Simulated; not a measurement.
Values are calculated unless marked as measured or tabulated.
All-electron atom: Ti IV in [Ar] 3d1.

Level of theory: non-relativistic Kohn-Sham, PBEsol, spin-unpolarised, spherical densities, point nucleus (a radial shooting solver on a logarithmic mesh with Libxc functionals).

Energy parts (Ry):
part                       energy
total                 -1692.74908
kinetic                1691.12674
electron-nucleus      -3965.54621
Hartree                 661.39475
exchange-correlation    -79.72435

Orbitals (lengths in bohr, moments of r in powers of bohr; r(90%) holds 90 % of the orbital's charge):
| orbital | occ. | eigenvalue (Ry) | <r^4> | <r^2> | r(90%) |
|---|---|---|---|---|---|
| 1s | 2 | -357.5100 | 0.0001121 | 0.006619 | 0.125 |
| 2s | 2 | -41.46747 | 0.02839 | 0.1271 | 0.509 |
| 2p | 6 | -35.06116 | 0.02244 | 0.1044 | 0.478 |
| 3s | 2 | -6.90744 | 2.103 | 1.149 | 1.49 |
| 3p | 6 | -5.19799 | 2.912 | 1.311 | 1.62 |
| 3d | 1 | -2.56031 | 7.897 | 1.943 | 2.07 |
| 4s | 0 | -1.91212 | 89.15 | 7.810 | 3.80 |
| 4p | 0 | -1.51605 | 147.9 | 10.00 | 4.32 |

The highest occupied level is 3d at -34.835 eV. For comparison, the ionisation energy in NIST's Atomic Spectra Database is 43.267 eV (measured). In exact Kohn-Sham theory the highest level is minus the ionisation energy, but local and semilocal functionals leave it too shallow, through self-interaction and a potential that decays too fast; potentials with the right tail come closer. Virial ratio -V/T = 2.00096.

Beside tabulated values, note that spin-unpolarised runs miss the spin-polarisation part of the exchange energy of open shells.

Timing: the calculation behind this needed 0.08 s on one thread (processor not recorded).
